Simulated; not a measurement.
Reaction (ligand exchange at the Si–C bond): `CC(F)[SiH2]F` + `O[SiH2]O` → `O[SiH2]O[SiH2]F` + `CCF`

Computed with an electronic-structure code on PBE0-D4/def2-TZVP structures; ΔE is electronic, products minus reactants. CCSD(T)/CBS adds triple-zeta CCSD(T) − MP2 to the extrapolated MP2 energy (def2 sets, frozen cores). Functionals use def2-TZVPP. B3LYP here is the variant with VWN-RPA as its local correlation; programs differ in this. Each species was taken in one conformer, which may not be the lowest.

```
             level  ΔE (kJ/mol)  difference from CCSD(T)/CBS
            PBE-D4       -132.7                         18.9
         r2SCAN-D4       -147.7                          3.9
           PBE0-D4       -142.2                          9.4
          B3LYP-D4       -150.8                          0.8
           ωB97M-V       -146.8                          4.8
            B2PLYP       -154.7                         -3.1
               PBE       -133.7                         17.9
            r2SCAN       -147.8                          3.8
              PBE0       -142.9                          8.7
             B3LYP       -152.4                         -0.8
    MP2/def2-TZVPP       -154.7                         -3.1
SCS-MP2/def2-TZVPP       -158.0                         -6.4
   CCSD/def2-TZVPP       -156.0                         -4.4
CCSD(T)/def2-TZVPP       -152.3                         -0.7
    MP2/def2-QZVPP       -155.2                         -3.6
     MP2/CBS(def2)       -154.0                         -2.4
       CCSD(T)/CBS       -151.6                            0
```

Largest T1 diagnostic among the species: 0.012.

In def2-TZVPP, CCSD(T) changes the Hartree–Fock value by +25.0 kJ/mol (the triples alone add +3.6 kJ/mol) and MP2 changes it by +22.6 kJ/mol. From PBE to PBE0 (25 % exact exchange), in def2-TZVPP and without D4, ΔE moves by −9.2 kJ/mol.

CCSD(T)/CBS has its own doubt, a few kJ/mol and more with outer-core shells, so smaller differences from it don't rank the levels.

Wall-clock times of runs on species here (7 to 11 atoms): PBE-D4/def2-TZVPP single point (4 runs), 0.95 to 2.3 s each; B3LYP-D4/def2-TZVPP single point (4 runs), 1.3 to 4.5 s each; B97M-V/def2-TZVPP single point (3 runs), 3.2 to 8 s each; wB97M-V/def2-TZVPP single point (4 runs), 3.8 to 11 s each; PBE0-D4/def2-TZVP relaxation (4 runs), 6 to 52 s each; CCSD(T)/def2-TZVPP single point (4 runs), 9.5 s to 2.5 min each. They ran on 2 to 4 threads of Arm Neoverse V1 or Arm Neoverse V2 (where recorded). Some hosts were shared, so the times are rough. The program was a development build.
